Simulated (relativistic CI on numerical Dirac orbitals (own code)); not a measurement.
# Cubic crystal-field splitting of Pa4+ by operator equivalents

Problem. Pa4+ (5f) sits in a cubic field with the Wybourne parameters B⁴₀ = -9910 and B⁶₀ = -950 cm⁻¹. Find the levels of its ground J multiplet, neglecting the mixing with the other J.

Working.
1. One f electron has the ground level ²F5/2 with g_J = 6/7 and the Stevens factor β = 2/315. Rank 6 cannot act within J = 5/2.
2. Stevens form: B₄ = β B⁴₀/8 = -7.8651 cm⁻¹, in H = B₄(O₄⁰ + 5O₄⁴).
3. The eigenvalues of O₄⁰ + 5O₄⁴ for J = 5/2 are −240 (Γ7 doublet) and +120 (Γ8 quartet): E(Γ7) = 1887.6, E(Γ8) = -943.8 cm⁻¹.
4. Order and energies above the lowest: Γ8 0.0, Γ7 2831.4 cm⁻¹. The Γ8 quartet has no single g value.

Check. Diagonalising spin-orbit coupling (free-ion gap 5501 cm⁻¹, from a Dirac-Coulomb-Breit calculation) and field together in all 14 states gives Γ8 0.0, Γ7 2969.3 cm⁻¹. The other multiplet starts at 4736 cm⁻¹; the differences from the hand values come from J mixing and grow with the ratio of the field to that gap.
